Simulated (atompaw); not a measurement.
## niobium (Nb) PAW (atompaw): all-electron and pseudo phase curves

| Property | Result |
| --- | --- |
| Element | niobium |
| Generator | atompaw 4.2.0.5 |
| Type | PAW |
| Functional | PBE |
| Relativity | scalar-relativistic |
| Frozen core | [Kr] |
| Valence charge | 5 |
| Reference configuration | 4d4 5s0.75 5p0 (charge +0.25) |
| Partial waves | 5s (bound): rc 3.00 bohr; 5s channel at 1.35 Ry: rc 3.00 bohr; 5p (bound, empty): rc 3.00 bohr; 5p channel at 1.1 Ry: rc 3.00 bohr; 4d (bound): rc 1.95 bohr; 4d channel at 2.15 Ry: rc 1.95 bohr |
| Local potential | bessel scheme, radius 2.05 bohr |
| Core correction | smooth core density matched at 2.50 bohr |
| Augmentation charge | sinc compensation charge, radius 2.80 bohr; PAW radius 3.00 bohr; waves and projectors: custom polynom vanderbiltortho |

The phase is arctan(r·u′/u) with u = r·R(r), unwrapped; energies in Ry, scanned from -2 to 5 Ry. A pole is an energy at which the radial function vanishes at the test radius. The pseudo phase is shifted by a multiple of π to meet the all-electron one at the reference energy, and phase errors are pseudo minus all-electron; the curves can meet again beyond the range given. Levels narrower than the energy grid can be missing from the lists of poles.

Problem. For each channel, where are the poles, and over which energies does the pseudopotential scatter like the atom?

Solution.

```json
{"channel": "s", "radius (bohr)": "3.02", "reference energy (Ry)": "-0.39", "poles, all-electron": "1.43", "poles, pseudo": "1.43", "unbroken range about the reference energy with phases within 0.05 rad": "below 4.0", "phase error 1 Ry above the reference energy (rad)": "-0.000"}
{"channel": "p", "radius (bohr)": "3.02", "reference energy (Ry)": "-0.16", "poles, all-electron": "2.42", "poles, pseudo": "-1.57, 2.44", "unbroken range about the reference energy with phases within 0.05 rad": "-1.4 to 4.4", "phase error 1 Ry above the reference energy (rad)": "+0.000"}
{"channel": "d", "radius (bohr)": "3.02", "reference energy (Ry)": "-0.33", "poles, all-electron": "0.01, 4.30", "poles, pseudo": "0.01, 4.32", "unbroken range about the reference energy with phases within 0.05 rad": "the whole range", "phase error 1 Ry above the reference energy (rad)": "+0.000"}
```

Note: ghost states, extra bound levels that the all-electron valence spectrum of the same l lacks: s at -73.9 eV, p at -21.7 eV. A true bound ghost makes a file unfit for plane-wave use.

Phases in the p channel:

```
E (Ry)  all-electron  pseudo
 -2.00         1.342   4.433
 -1.76         1.317   4.372
 -1.52         1.290   1.383
 -1.28         1.258   1.275
 -1.04         1.216   1.223
 -0.80         1.161   1.163
 -0.56         1.080   1.081
 -0.32         0.951   0.951
 -0.08         0.720   0.721
  0.16         0.278   0.278
  0.40        -0.383  -0.382
  0.64        -0.886  -0.885
  0.88        -1.151  -1.151
  1.12        -1.297  -1.297
  1.36        -1.387  -1.387
  1.60        -1.448  -1.448
  1.84        -1.494  -1.493
  2.08        -1.530  -1.528
  2.32        -1.560  -1.558
  2.56        -1.586  -1.583
  2.80        -1.610  -1.606
  3.04        -1.633  -1.627
  3.28        -1.657  -1.648
  3.52        -1.681  -1.669
  3.76        -1.709  -1.692
  4.00        -1.741  -1.716
  4.24        -1.781  -1.745
  4.48        -1.834  -1.779
  4.72        -1.911  -1.823
  4.96        -2.037  -1.881
```

Timing: the atompaw run behind this took 6.4 s of wall time on one thread (processor not recorded).
